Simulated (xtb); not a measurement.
xtb input (GFN2-xTB):

```bash
xtb mol.xyz --gfn 2 --ohess tight --chrg 0 --uhf 1
```
mol.xyz:
```
20

C      3.47834727    -0.05001320     0.03882676
C      2.18315720    -0.78865578     0.00208802
C      0.94927653     0.22213246     0.03192226
C     -0.39348617    -0.47825815    -0.04268697
C     -1.51798336     0.49386765    -0.01476031
C     -2.89618264    -0.29135132    -0.10993700
O     -3.96934389     0.65540995    -0.07598621
H      3.60578743     0.62806867    -0.76653007
H      3.56693326     0.54000524     0.97283684
H      4.31438965    -0.78370387     0.08271430
H      2.05508786    -1.43727508     0.84192733
H      1.06011857     0.91911354    -0.77537084
H      1.06164142     0.83854232     0.94521491
H     -0.41622190    -1.19576833     0.75686745
H     -0.39595201    -1.11112597    -0.96955010
H     -1.53303984     1.06470123     0.87236660
H     -1.46791640     1.15507628    -0.83048248
H     -3.01082170    -0.91178560     0.77342184
H     -2.95256878    -0.84439767    -1.03355498
H     -3.84712947     1.25161706    -0.81069286
```

Output:

```
           -------------------------------------------------
          |                Calculation Setup                |
           -------------------------------------------------

           -------------------------------------------------
          |                 G F N 2 - x T B                 |
           -------------------------------------------------

        Reference                      10.1021/acs.jctc.8b01176
      * Hamiltonian:
        H0-scaling (s, p, d)           1.850000    2.230000    2.230000
        zeta-weighting                 0.500000
      * Dispersion:
        s8                             2.700000
        a1                             0.520000
        a2                             5.000000
        s9                             5.000000
      * Repulsion:
        kExp                           1.500000    1.000000
        rExp                           1.000000
      * Coulomb:
        alpha                          2.000000
        third order                    shell-resolved
        anisotropic                    true
        a3                             3.000000
        a5                             4.000000
        cn-shift                       1.200000
        cn-exp                         4.000000
        max-rad                        5.000000

          ...................................................
          :                      SETUP                      :
          :.................................................:
          :  # basis functions                  41          :
          :  # atomic orbitals                  41          :
          :  # shells                           27          :
          :  # electrons                        43          :
          :  max. iterations                   250          :
          :  Hamiltonian                  GFN2-xTB          :
          :  restarted?                      false          :
          :  GBSA solvation                  false          :
          :  PC potential                    false          :
          :  electronic temp.          300.0000000     K    :
          :  accuracy                    1.0000000          :
          :  -> integral cutoff          0.2500000E+02      :
          :  -> integral neglect         0.1000000E-07      :
          :  -> SCF convergence          0.1000000E-05 Eh   :
          :  -> wf. convergence          0.1000000E-03 e    :
          :  Broyden damping             0.4000000          :
          :  net charge                          0          :
          :  unpaired electrons                  1          :
          ...................................................

 iter      E             dE          RMSdq      gap      omega  full diag
   1    -23.7014924 -0.237015E+02  0.329E+00    9.21       0.0  T
   2    -23.7400910 -0.385987E-01  0.181E+00    9.15       1.0  T
   3    -23.7410148 -0.923760E-03  0.706E-01    9.28       1.0  T
   4    -23.7412584 -0.243596E-03  0.117E-01    9.22       1.0  T
   5    -23.7413105 -0.521163E-04  0.632E-02    9.23       1.0  T
   6    -23.7413125 -0.200271E-05  0.121E-02    9.23       1.9  T
[...]
eigval :      279.76   340.76   354.14   415.33   448.36   514.30
eigval :      774.97   817.30   912.66   939.97   985.74   994.14
eigval :     1014.29  1037.27  1085.16  1087.57  1105.63  1171.31
eigval :     1182.79  1224.34  1242.07  1269.59  1272.71  1296.12
eigval :     1320.98  1342.80  1349.45  1363.00  1397.46  1464.98
eigval :     1477.92  1482.89  1485.86  1492.58  1494.92  2863.43
eigval :     2870.34  2946.42  2947.60  2951.78  2973.67  2975.39
eigval :     2981.75  2986.86  2991.47  3020.10  3101.47  3542.44
 reduced masses (amu)
   1:  9.77   2: 12.08   3: 11.73   4: 11.06   5:  7.87   6: 10.99   7:  7.99   8:  9.30
   9:  2.02  10:  7.64  11:  7.81  12:  9.94  13:  8.42  14:  7.32  15:  4.88  16:  9.03
  17:  6.21  18:  8.91  19:  1.78  20:  2.62  21:  3.42  22:  7.09  23:  5.21  24:  8.24
  25:  5.56  26:  8.49  27:  9.28  28:  8.73  29:  6.95  30:  6.43  31:  5.96  32:  3.80
  33:  3.77  34:  1.61  35:  3.04  36:  2.97  37:  3.31  38:  4.17  39:  6.14  40:  4.79
  41:  3.08  42:  1.76  43:  2.28  44:  1.87  45:  1.74  46:  2.05  47:  1.81  48:  1.73
  49:  1.76  50:  1.80  51:  1.90  52:  1.52  53:  1.61  54:  1.85  55:  1.65  56:  1.82
  57:  1.53  58:  1.71  59:  1.81  60:  1.87
 IR intensities (km·mol⁻¹)
   1:  0.71   2:  0.13   3:  0.15   4:  0.01   5:  1.14   6:  0.17   7:  0.46   8:  2.20
   9:  0.93  10:  3.92  11:  1.31  12:  1.66  13:  1.37  14: 40.68  15:125.96  16:  3.05
  17:  3.02  18: 26.85  19:  9.24  20:  0.68  21:  4.40  22:  6.72  23:  3.21  24: 10.11
  25:  1.08  26: 25.79  27:  0.36  28: 98.69  29:  3.20  30:  4.33  31:  3.57  32: 16.11
  33:  5.84  34:  0.15  35:  2.74  36:  6.00  37: 26.30  38:  9.45  39: 71.38  40: 14.99
  41:  6.02  42:  3.07  43:  0.16  44:  0.76  45:  2.84  46:  0.10  47:  0.49  48: 66.21
  49: 35.11  50:  0.61  51: 44.28  52: 33.54  53: 38.40  54: 28.14  55: 13.47  56: 81.51
  57: 83.79  58: 32.60  59: 59.94  60:  5.58
 Raman intensities (Ä⁴*amu⁻¹)
   1:  0.00   2:  0.00   3:  0.00   4:  0.00   5:  0.00   6:  0.00   7:  0.00   8:  0.00
   9:  0.00  10:  0.00  11:  0.00  12:  0.00  13:  0.00  14:  0.00  15:  0.00  16:  0.00
  17:  0.00  18:  0.00  19:  0.00  20:  0.00  21:  0.00  22:  0.00  23:  0.00  24:  0.00
  25:  0.00  26:  0.00  27:  0.00  28:  0.00  29:  0.00  30:  0.00  31:  0.00  32:  0.00
Molecule has no symmetry elements
It seems to be the C1 point group
  33:  0.00  34:  0.00  35:  0.00  36:  0.00  37:  0.00  38:  0.00  39:  0.00  40:  0.00
  41:  0.00  42:  0.00  43:  0.00  44:  0.00  45:  0.00  46:  0.00  47:  0.00  48:  0.00
  49:  0.00  50:  0.00  51:  0.00  52:  0.00  53:  0.00  54:  0.00  55:  0.00  56:  0.00
  57:  0.00  58:  0.00  59:  0.00  60:  0.00
 output can be read by thermo (or use thermo option).
 writing <g98.out> molden fake output.
 recommended (thermochemical) frequency scaling factor: 1.0
           -------------------------------------------------
          |             Thermodynamic Functions             |
           -------------------------------------------------

c1  symmetry found (for desy threshold:  0.10E+00) used in thermo

          ...................................................
          :                      SETUP                      :
          :.................................................:
          :  # frequencies                          54      :
          :  # imaginary freq.                       0      :
          :  linear?                             false      :
          :  only rotor calc.                    false      :
          :  symmetry                               c1      :
          :  rotational number                       1      :
          :  scaling factor                  1.0000000      :
          :  rotor cutoff                   50.0000000 cm⁻¹ :
          :  imag. cutoff                  -20.0000000 cm⁻¹ :
          :.................................................:

    mode    ω/cm⁻¹     T·S(HO)/kcal·mol⁻¹    T·S(FR)/kcal·mol⁻¹   T·S(vib)
   ------------------------------------------------------------------------
       1     43.06    -1.52450 ( 35.48%)    -1.10057 ( 64.52%)    -1.25099
       2     57.56    -1.35330 ( 63.73%)    -1.01462 ( 36.27%)    -1.23045
       3     76.49    -1.18631 ( 84.56%)    -0.93045 ( 15.44%)    -1.14681
       4     99.72    -1.03153 ( 94.06%)    -0.85193 (  5.94%)    -1.02085
       5    128.25    -0.88612 ( 97.74%)    -0.77740 (  2.26%)    -0.88366
       6    141.41    -0.83027 ( 98.46%)    -0.74849 (  1.54%)    -0.82901
       7    279.76    -0.45770 ( 99.90%)    -0.54641 (  0.10%)    -0.45779
   ------------------------------------------------------------------------

   temp. (K)  partition function   enthalpy   heat capacity  entropy
                                   cal/mol     cal/K/mol   cal/K/mol   J/K/mol
 298.15  VIB  0.274E+04             4474.204     26.327     29.231
         ROT  0.355E+06              888.752      2.981     28.376
         INT  0.973E+09             5362.956     29.308     57.607
         TR   0.984E+27             1481.254      4.968     39.735
         TOT                        6844.2102    34.2765    97.3411   407.2751

       T/K    H(0)-H(T)+PV         H(T)/Eh          T*S/Eh         G(T)/Eh
   ------------------------------------------------------------------------
    298.15    0.109069E-01    0.186641E+00    0.462499E-01    0.140391E+00
   ------------------------------------------------------------------------

         :::::::::::::::::::::::::::::::::::::::::::::::::::::
         ::                  THERMODYNAMIC                  ::
         :::::::::::::::::::::::::::::::::::::::::::::::::::::
         :: total free energy         -23.318932867447 Eh   ::
         ::.................................................::
         :: total energy              -23.459324023319 Eh   ::
         :: zero point energy           0.175734108530 Eh   ::
         :: G(RRHO) w/o ZPVE           -0.035342952659 Eh   ::
         :: G(RRHO) contrib.            0.140391155872 Eh   ::
         :::::::::::::::::::::::::::::::::::::::::::::::::::::

optimized geometry written to: xtbopt.xyz

           -------------------------------------------------
          | TOTAL ENERGY              -23.459324023319 Eh   |
          | TOTAL ENTHALPY            -23.272682971639 Eh   |
          | TOTAL FREE ENERGY         -23.318932867447 Eh   |
          | GRADIENT NORM               0.000209123022 Eh/α |
          | HOMO-LUMO GAP               9.101571485801 eV   |
Note: The following floating-point exceptions are signalling: IEEE_UNDERFLOW_FLAG IEEE_DENORMAL
normal termination of xtb
           -------------------------------------------------

------------------------------------------------------------------------
------------------------------------------------------------------------
 total:
 SCF:
 ANC optimizer:
 analytical hessian:
```
